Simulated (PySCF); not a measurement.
# What settings do to a single point of [Eu(H2O)4]3+

The sound run of [Eu(H2O)4]3+ (singlet in the valence; each metal's 4f electrons, 6 of them, lie in its core potential, out of spins and levels) uses PySCF 2.14.0, RKS r2SCAN, Eu lcecp-1-SVP with ECP52, O def2-SVP, H def2-SVP; non-relativistic Hamiltonian with scalar-relativistic core potentials where named; density fitting; no spin-orbit coupling, grid (50, 194), threshold 1e-8 Eh and 55 cycles, at the relaxed geometry:

```xyz
13

Eu    0.0000    0.0000    0.0000
O     1.4083    1.2802    1.3464
H     1.3497    1.4448    2.3169
H     2.2144    1.7841    1.0833
O    -1.4083   -1.3464    1.2802
H    -2.2145   -1.0833    1.7841
H    -1.3496   -2.3169    1.4449
O     1.4083   -1.2802   -1.3464
H     2.2144   -1.7841   -1.0833
H     1.3497   -1.4448   -2.3169
O    -1.4083    1.3464   -1.2802
H    -1.3496    2.3169   -1.4449
H    -2.2145    1.0833   -1.7841
```

There Eu1 has a Mulliken charge of 1.76 e and the dipole about the centre of mass is 0.00 D. Each run below changes one thing and starts from free metal ions and neutral atoms unless it says otherwise; with 55 cycles, smearing, a level shift and second-order steps follow where DIIS fails, and their cycles count. Energy shifts count from the sound run. On f atoms grids over 110 angular points are at least (60, 302).

| change | outcome | cycles | energy shift (eV) | largest force component (eV/Å) | charge on Eu1 (e) | dipole about the centre of mass (D) |
| --- | --- | --- | --- | --- | --- | --- |
| start from the bare core Hamiltonian, limit 95 cycles | converged | 12 | 0.0000 | 0.01 | 1.76 | 0.00 |
| grid (40, 110) | converged | 10 | 0.0848 | 0.08 | 1.76 | 0.00 |
| O2 put 0.5 Å from Eu1, limit 74 cycles | converged | 13 | 785.55 | 2432.25 | 1.84 | 0.58 |

Task: How does the run with this change end: all coordinates × 0.94?

Result: outcome converged, cycles 9, energy shift (eV) 1.20, largest force component (eV/Å) 3.43, charge on Eu1 (e) 1.65, dipole about the centre of mass (D) 0.00.

Unsound on purpose, so not properties of the compound: O2 put 0.5 Å from Eu1, limit 74 cycles.

Forces carry noise of the integration grid, about 0.01 to 0.03 eV/Å.

No frequency check is given that shows the relaxed geometry to be a minimum. An lcecp potential fixes the number of 4f electrons, so in runs with it no electron can move into or out of that shell.

Time and hardware: 6 timed runs behind this (inputs of 13 atoms) took 8.3 s to 3.3 min of wall time each (median 14 s), on 2 threads of Arm Neoverse V2. The hosts were shared with other jobs, which can slow a run.
